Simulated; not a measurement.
Consider the redistribution: `C=C[SiH2]O[SiH](F)F` + `O[Si](O)(F)[SiH3]` → `C=C[SiH2][Si](O)(O)F` + `F[SiH](F)O[SiH3]`.

Program: an electronic-structure code. Geometries: PBE0-D4/def2-TZVP. ΔE: electronic, gas phase. CCSD(T)/CBS is the MP2 limit (def2-TZVPP, def2-QZVPP) plus CCSD(T) − MP2 in def2-TZVPP, frozen cores. Functionals use def2-TZVPP. B3LYP here is the variant with VWN-RPA as its local correlation; programs differ in this. Each species was taken in one conformer, which may not be the lowest.

`C=C[SiH2]O[SiH](F)F`:

Cartesian coordinates in Å:
```
C 0.919 0.489 -1.778
C 1.286 -0.627 -1.155
Si 0.736 -1.095 0.547
O -0.266 0.061 1.156
Si -1.654 0.843 1.270
F -1.706 1.995 0.184
F -2.863 -0.128 0.956
H 1.262 0.726 -2.782
H 0.260 1.218 -1.317
H 1.950 -1.315 -1.679
H 1.893 -1.202 1.471
H 0.017 -2.395 0.529
H -1.833 1.432 2.598
```

`O[Si](O)(F)[SiH3]`:

```xyz
10

O     1.508   -0.126    1.215
Si    0.004    0.227    0.674
O    -0.147    1.845    0.654
F    -1.027   -0.432    1.708
Si   -0.488   -0.580   -1.458
H     1.659   -0.991    1.599
H     0.259    2.350    1.361
H    -0.356   -2.062   -1.461
H    -1.877   -0.219   -1.846
H     0.465   -0.012   -2.447
```

`C=C[SiH2][Si](O)(O)F`:

Cartesian coordinates in Å:
```
C 1.227 1.475 1.079
C 0.624 1.855 -0.044
Si -0.260 0.697 -1.205
Si -0.560 -1.415 -0.252
O -1.577 -1.459 1.031
O 0.876 -1.982 0.265
F -1.181 -2.379 -1.372
H 1.736 2.187 1.724
H 1.249 0.438 1.400
H 0.651 2.912 -0.308
H -1.614 1.237 -1.525
H 0.469 0.575 -2.498
H -2.518 -1.389 0.868
H 0.878 -2.753 0.837
```

`F[SiH](F)O[SiH3]`:

Cartesian coordinates in Å:
```
F 1.016 2.189 0.324
Si -0.043 1.215 0.982
F -1.470 1.821 0.671
O 0.084 -0.245 0.343
Si 0.065 -1.303 -0.916
H 0.165 1.177 2.431
H 0.345 -2.652 -0.373
H 1.107 -0.921 -1.899
H -1.271 -1.280 -1.561
```

| level | ΔE (kJ/mol) | difference from CCSD(T)/CBS |
| --- | --- | --- |
| PBE-D4 | 11.4 | 0.7 |
| r2SCAN-D4 | 13.0 | 2.3 |
| PBE0-D4 | 11.6 | 0.9 |
| B3LYP-D4 | 11.2 | 0.5 |
| ωB97X-V | 11.4 | 0.7 |
| ωB97M-V | 11.5 | 0.8 |
| B2PLYP | 10.7 | 0.0 |
| PBE | 11.8 | 1.1 |
| r2SCAN | 13.1 | 2.4 |
| PBE0 | 12.0 | 1.3 |
| B3LYP | 11.8 | 1.1 |
| HF/def2-TZVPP | 11.5 | 0.8 |
| MP2/def2-TZVPP | 8.5 | -2.2 |
| SCS-MP2/def2-TZVPP | 8.3 | -2.4 |
| CCSD/def2-TZVPP | 10.6 | -0.1 |
| CCSD(T)/def2-TZVPP | 10.1 | -0.6 |
| HF/def2-QZVPP | 11.6 | 0.9 |
| MP2/def2-QZVPP | 8.9 | -1.8 |
| SCS-MP2/def2-QZVPP | 8.7 | -2.0 |
| HF/CBS(def2) | 11.6 | 0.9 |
| MP2/CBS(def2) | 9.2 | -1.5 |
| CCSD/CBS(def2) | 11.2 | 0.5 |
| CCSD(T)/CBS | 10.7 | 0 |

Largest T1 diagnostic among the species: 0.013.

CCSD(T)/CBS has its own doubt, a few kJ/mol and more with outer-core shells, so smaller differences from it don't rank the levels.

Wall-clock times of runs on species here (9 to 14 atoms): PBE0-D4/def2-TZVPP single point (4 runs), 2.6 to 5.5 s each on 2 to 4 threads, plus one NVIDIA H100 GPU for 2 of the runs; r2SCAN-D4/def2-TZVPP single point (4 runs), 4.1 to 5.5 s each on 2 to 4 threads, plus one NVIDIA H100 GPU for 2 of the runs; B97M-V/def2-TZVPP single point (2 runs), 6.5 to 7 s each on 4 threads; wB97M-V/def2-TZVPP single point (4 runs), 7 to 9 s each on 2 to 4 threads, plus one NVIDIA H100 GPU for 2 of the runs; CCSD(T)/def2-TZVPP single point (4 runs), 12 s to 2.2 min each on 2 to 4 threads, plus one NVIDIA H100 GPU for 2 of the runs; PBE0-D4/def2-TZVP vibrational analysis (2 runs), 1.9 to 2.1 min each on 4 threads. They ran on AMD EPYC 7R13 or Intel Xeon Platinum 8375C (where recorded). Some hosts and some GPUs were shared with other jobs. The program was a development build.
